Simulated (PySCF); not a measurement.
Isomers of C5H11NO3Si, mass 161.051 u with the commonest isotopes. Method used: PBE0/pcSseg-1 in PySCF (dipole) on a GFN2-xTB geometry, gas phase. One conformer each, none proved a minimum here; rigid rotors.

Problem. Order these by rotational constant A, largest first.
A. `[CH3:1][O:2][CH2:3][C@@H:4]1[CH2:5][Si@@H:6]([C:7]([NH2:8])=[O:9])[O:10]1` with C1–O2–C3–C4 179°, O2–C3–C4–C5 -68°, C5–Si6–C7–N8 71°, Si6–C7–N8–H 8° and 177°, C3–C4–C5–Si6 -107°, C4–C5–Si6–C7 -116°, C5–Si6–O10–C4 9°, C3–C4–O10–Si6 109°
B. `[O:1]=[CH:2][CH2:3][O:4][Si@@H:5]([OH:6])[C@H:7]1[CH2:8][CH2:9][NH:10]1` with O1–C2–C3–O4 -10°, C2–C3–O4–Si5 112°, C3–O4–Si5–O6 -156°, O4–Si5–O6–H -12°, O4–Si5–C7–C8 -52°, Si5–C7–C8–C9 125°, C7–C8–C9–N10 -11°, C8–C9–N10–C7 12°
C. `[CH3:1][C:2](=[O:3])[NH:4][SiH:5]1[O:6][CH2:7][CH2:8][CH2:9][O:10]1` with C1–C2–N4–Si5 -178°, C2–N4–Si5–O6 163°, N4–Si5–O6–C7 150°, Si5–O6–C7–C8 -50°, O6–C7–C8–C9 62°, C7–C8–C9–O10 -59°
D. `[CH2:1]=[C:2]([CH2:3][O:4][Si@H:5]([NH2:6])[OH:7])[C:8]([CH3:9])=[O:10]` with C1–C2–C3–O4 -125°, C2–C3–O4–Si5 -107°, C3–O4–Si5–N6 140°, O4–Si5–N6–H 47° and 179°, O4–Si5–O7–H 43°

Solution. A (4035 MHz), C (2838 MHz), D (1719 MHz), B (1236 MHz).

Problem. Order these by out-of-plane moment Σ m c² = (Ia + Ib − Ic)/2, largest first.
A. `[CH3:1][O:2][CH2:3][C@@H:4]1[CH2:5][Si@@H:6]([C:7]([NH2:8])=[O:9])[O:10]1` with C1–O2–C3–C4 179°, O2–C3–C4–C5 -68°, C5–Si6–C7–N8 71°, Si6–C7–N8–H 8° and 177°, C3–C4–C5–Si6 -107°, C4–C5–Si6–C7 -116°, C5–Si6–O10–C4 9°, C3–C4–O10–Si6 109°
B. `[CH3:1][C:2](=[O:3])[NH:4][SiH:5]1[O:6][CH2:7][CH2:8][CH2:9][O:10]1` with C1–C2–N4–Si5 -178°, C2–N4–Si5–O6 163°, N4–Si5–O6–C7 150°, Si5–O6–C7–C8 -50°, O6–C7–C8–C9 62°, C7–C8–C9–O10 -59°
C. `[O:1]=[CH:2][CH2:3][O:4][Si@@H:5]([OH:6])[C@H:7]1[CH2:8][CH2:9][NH:10]1` with O1–C2–C3–O4 -10°, C2–C3–O4–Si5 112°, C3–O4–Si5–O6 -156°, O4–Si5–O6–H -12°, O4–Si5–C7–C8 -52°, Si5–C7–C8–C9 125°, C7–C8–C9–N10 -11°, C8–C9–N10–C7 12°
D. `[CH2:1]=[C:2]([CH2:3][O:4][Si@H:5]([NH2:6])[OH:7])[C:8]([CH3:9])=[O:10]` with C1–C2–C3–O4 -125°, C2–C3–O4–Si5 -107°, C3–O4–Si5–N6 140°, O4–Si5–N6–H 47° and 179°, O4–Si5–O7–H 43°

Solution. D (115.68 u·Å²), C (102.90 u·Å²), B (49.47 u·Å²), A (44.51 u·Å²).

Problem. Order these by dipole moment, largest first.
A. `[CH3:1][O:2][CH2:3][C@@H:4]1[CH2:5][Si@@H:6]([C:7]([NH2:8])=[O:9])[O:10]1` with C1–O2–C3–C4 179°, O2–C3–C4–C5 -68°, C5–Si6–C7–N8 71°, Si6–C7–N8–H 8° and 177°, C3–C4–C5–Si6 -107°, C4–C5–Si6–C7 -116°, C5–Si6–O10–C4 9°, C3–C4–O10–Si6 109°
B. `[CH3:1][C:2](=[O:3])[NH:4][SiH:5]1[O:6][CH2:7][CH2:8][CH2:9][O:10]1` with C1–C2–N4–Si5 -178°, C2–N4–Si5–O6 163°, N4–Si5–O6–C7 150°, Si5–O6–C7–C8 -50°, O6–C7–C8–C9 62°, C7–C8–C9–O10 -59°
C. `[O:1]=[CH:2][CH2:3][O:4][Si@@H:5]([OH:6])[C@H:7]1[CH2:8][CH2:9][NH:10]1` with O1–C2–C3–O4 -10°, C2–C3–O4–Si5 112°, C3–O4–Si5–O6 -156°, O4–Si5–O6–H -12°, O4–Si5–C7–C8 -52°, Si5–C7–C8–C9 125°, C7–C8–C9–N10 -11°, C8–C9–N10–C7 12°
D. `[CH2:1]=[C:2]([CH2:3][O:4][Si@H:5]([NH2:6])[OH:7])[C:8]([CH3:9])=[O:10]` with C1–C2–C3–O4 -125°, C2–C3–O4–Si5 -107°, C3–O4–Si5–N6 140°, O4–Si5–N6–H 47° and 179°, O4–Si5–O7–H 43°

Solution. B (3.94 D), D (3.42 D), A (3.13 D), C (2.75 D).

```csv
SMILES,point group,Ia (u·Å²),Ib (u·Å²),Ic (u·Å²),κ,μa (D),μb (D),μc (D)
C=C(CO[Si@H](N)O)C(C)=O,C1,294.00,604.26,666.89,-0.84,1.94,0.48,2.78
CC(=O)N[SiH]1OCCCO1,C1,178.05,769.42,848.54,-0.95,2.26,2.36,2.20
COC[C@@H]1C[Si@@H](C(N)=O)O1,C1,125.26,1097.44,1133.69,-0.99,2.43,1.95,0.32
O=CCO[Si@@H](O)[C@H]1CCN1,C1,408.94,438.25,641.39,0.63,0.63,1.70,2.07
```

Cost: 4 timed runs behind this (PBE0/pcSseg-1 NMR shielding; inputs of 21 atoms) needed 95 s to 3 min of wall time each, on one thread of various Arm Neoverse and Intel Xeon processors. The hosts were shared with other jobs.
